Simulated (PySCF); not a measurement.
Harmonic spectrum computed at PBE0 in the def2-SVP basis family (core potentials from Rb on, PySCF, no spin–orbit coupling):

| symmetry | ω (cm⁻¹) | IR (km/mol) |
| --- | --- | --- |
| a1 | 60 | 3.7 |
| a1 | 399 | 4.1 |
| b2 | 460 | 45.7 |

Question: Which molecule gave it? In each, all ligands are bound to the one heavy central atom.
A. CrCl₂⁺ (quartet)
B. CoCl₂⁺ (quintet)
C. AcCl₂⁺ (singlet)
D. RuCl₂⁺ (sextet)
E. FeCl₂⁺ (sextet)

Answer: D. It has C2v symmetry with Ru–Cl 2.205 Å (×2).

Time and hardware: 5 timed runs behind this took 9.5 to 36 s of wall time each (median 22 s), on 2 to 4 threads of various AMD EPYC and Arm Neoverse processors (where recorded). Some shared hosts.
